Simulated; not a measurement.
Two members of one family (Series SiH2MeX), computed with an electronic-structure code in the gas phase. The two geometries come from different levels. A negative affinity means that the extra electron isn't bound at that geometry and level; within about 0.2 eV of zero the sign isn't settled. Binding counts from free atoms in the multiplicity of their measured ground term, without zero-point energy. A dash marks a value that wasn't run or was left out as unsound. The structures are stationary points that may keep the symmetry of their start. Remarks come from the PBE and PBE0 runs and from stability tests at other levels; not every state was tested. A HOMO above zero means that the electron is unbound at that level and held by the basis, or that self-interaction error raises the level; the energy of removing that electron tells which. HOMO above LUMO (over both spins in singlets and doublets, within one spin in higher multiplets; at PBE or PBE0), or a gap under 0.15 eV within one spin, warns that the state may not be the lowest or that an electron is smeared out.

First: SiH2Me(NMeEt) (singlet, charge 0, r2SCAN-D4/def2-SVP geometry).

Cartesian coordinates in Å:
```
Si 0.453 0.627 1.253
H 0.776 -0.522 2.174
H 1.726 1.381 1.033
C -0.823 1.694 2.123
H -0.394 2.097 3.054
H -1.724 1.123 2.402
H -1.133 2.543 1.492
N -0.107 0.162 -0.332
C -1.455 -0.321 -0.545
C 0.839 -0.187 -1.382
C 1.223 -1.665 -1.447
H -1.817 -0.023 -1.548
H -1.559 -1.424 -0.474
H -2.144 0.119 0.193
H 0.411 0.123 -2.358
H 1.751 0.421 -1.242
H 1.940 -1.848 -2.264
H 1.692 -1.993 -0.504
H 0.346 -2.306 -1.628
```

```json
{"level": "PBE-D4/def2-SVP", "HOMO (eV)": "-4.76", "LUMO (eV)": "0.71", "gap (eV)": "5.47", "vertical EA (eV)": "–", "binding per atom (eV)": "3.93"}
{"level": "PBE-D4/def2-TZVPD", "HOMO (eV)": "-4.94", "LUMO (eV)": "-0.39", "gap (eV)": "4.55", "vertical EA (eV)": "-0.87", "binding per atom (eV)": "3.91"}
{"level": "PBE0-D4/def2-SVP", "HOMO (eV)": "-6.10", "LUMO (eV)": "1.58", "gap (eV)": "7.68", "vertical EA (eV)": "–", "binding per atom (eV)": "3.89"}
{"level": "PBE0-D4/def2-TZVPD", "HOMO (eV)": "-6.22", "LUMO (eV)": "0.23", "gap (eV)": "6.45", "vertical EA (eV)": "-1.06", "binding per atom (eV)": "3.87"}
{"level": "LC-ωPBE/def2-TZVP", "HOMO (eV)": "-8.88", "LUMO (eV)": "3.06", "gap (eV)": "11.94", "vertical EA (eV)": "–", "binding per atom (eV)": "3.84"}
```

Remarks: HOMO above zero (-1 doublet).

Second: SiH2Me(nBu) (singlet, charge 0, PBE-D4/def2-SVP geometry).

Cartesian coordinates in Å:
```
Si -1.0090 1.8250 -0.2696
H -1.3771 2.4319 1.0638
H 0.0952 2.6717 -0.8563
C -2.5115 1.8476 -1.4193
H -3.3431 1.2473 -0.9957
H -2.2564 1.4266 -2.4131
H -2.8823 2.8820 -1.5726
C -0.3711 0.0574 -0.0007
C 0.8417 -0.0490 0.9391
C 1.3296 -1.4836 1.1993
C 1.8761 -2.2029 -0.0351
H -1.2147 -0.5534 0.3929
H -0.1346 -0.3665 -1.0014
H 1.6840 0.5513 0.5262
H 0.5896 0.4245 1.9136
H 2.1189 -1.4518 1.9832
H 0.4947 -2.0755 1.6375
H 2.2478 -3.2169 0.2170
H 1.1017 -2.3249 -0.8215
H 2.7205 -1.6408 -0.4872
```

Task: What does the change do? Estimate second minus first.

Result: 
| level | Δ HOMO (eV) | Δ LUMO (eV) | Δ gap (eV) | Δ vertical EA (eV) | Δ binding per atom (eV) |
| --- | --- | --- | --- | --- | --- |
| PBE-D4/def2-SVP | -2.08 | -0.05 | 2.02 | – | 0.07 |
| PBE-D4/def2-TZVPD | -1.94 | 0.02 | 1.96 | -0.07 | 0.06 |
| PBE0-D4/def2-SVP | -2.04 | -0.08 | 1.96 | – | 0.08 |
| PBE0-D4/def2-TZVPD | -1.91 | 0.04 | 1.95 | -0.09 | 0.07 |
| LC-ωPBE/def2-TZVP | -1.94 | -0.07 | 1.87 | – | 0.07 |

Remarks: HOMO above zero (-1 doublet), gap within one spin near zero at PBE or PBE0 (-1 doublet).

Run times: 19 timed runs behind this (inputs of 19 to 20 atoms) took 3.1 s to 3.4 min of wall time each (median 18 s), on 4 threads of Intel Xeon at 2.5 GHz. Of these: PBE-D4/def2-SVP single point (2 runs, 19 to 20 atoms), 3.1 to 9.1 s each; PBE0-D4/def2-SVP single point (2 runs, 19 to 20 atoms), 4.7 to 11 s each; LC-wPBE/def2-TZVP single point (3 runs, 19 to 20 atoms), 9 to 31 s each; PBE-D4/def2-SVP relaxation (20 atoms), 19 s; r2SCAN-D4/def2-SVP relaxation (19 atoms), 72 s; PBE0-D4/def2-TZVPD single point (4 runs, 19 to 20 atoms), 16 s to 3.4 min each. Launch command: `dft run in.yaml --threads 4 --pin off --events-out ev --progress --plain --max-ram 4787MiB`. This isn't a like-for-like benchmark. The hosts were shared, and the program was a development build.
